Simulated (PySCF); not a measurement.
Several species in one continuum solvent.

Computed with PySCF at PBE0/pcSseg-1, non-relativistic, each on one gas-phase PBE0-D3(BJ)/def2-SVP geometry that isn't relaxed in the solvent. The solvent is an IEF-PCM continuum (Bondi radii, 1.10 Å for H, scaled by 1.2). The model holds no explicit solvent molecules, cavitation or dispersion.

Task: Order them by E(solvent) − E(gas) in benzene (ε = 2.271), most negative first (kcal/mol).
A. `[CH3:1][CH2:2][CH2:3][NH:4]/[N:5]=[CH:6]/[C:7]([F:8])([F:9])[F:10]` with C1–C2–C3–N4 179°, C2–C3–N4–N5 -79°, C3–N4–N5–C6 167°
B. MnO3Cl (`[O]=[Mn](=[O])(=[O])[Cl]`)
C. `[F:1][CH:2]([F:3])[O:4][B:5]1[CH2:6][CH2:7][CH2:8][CH2:9]1` with F1–C2–O4–B5 69°, C2–O4–B5–C6 -179°, O4–B5–C6–C7 170°, B5–C6–C7–C8 30°, C6–C7–C8–C9 -40°, C7–C8–C9–B5 31°

Result: A (-3.0), C (-1.7), B (-0.4).

```json
{"SMILES": "CCCN/N=C/C(F)(F)F", "charge": "0", "ΔE (kcal/mol)": "-3.0", "polarisation term (kcal/mol)": "-3.2", "HOMO shift (eV)": "+0.12", "dipole gas (D)": "4.56", "dipole solvent (D)": "5.04", "atoms": "19"}
{"SMILES": "FC(F)OB1CCCC1", "charge": "0", "ΔE (kcal/mol)": "-1.7", "polarisation term (kcal/mol)": "-1.8", "HOMO shift (eV)": "+0.11", "dipole gas (D)": "2.21", "dipole solvent (D)": "2.41", "atoms": "18"}
{"SMILES": "[O]=[Mn](=[O])(=[O])[Cl]", "charge": "0", "ΔE (kcal/mol)": "-0.4", "polarisation term (kcal/mol)": "-0.4", "HOMO shift (eV)": "+0.06", "dipole gas (D)": "0.25", "dipole solvent (D)": "0.29", "atoms": "5"}
```

The polarisation term is half the interaction of the solute with the induced surface charges.

Time and hardware: 6 timed runs behind this (PBE0/pcSseg-1 NMR shielding; inputs of 5 to 19 atoms) needed 18 to 61 s of wall time each (median 25 s), on one thread of AMD EPYC 9R45 or Arm Neoverse N1 (where recorded). Some hosts were shared with other jobs, which can slow a run.
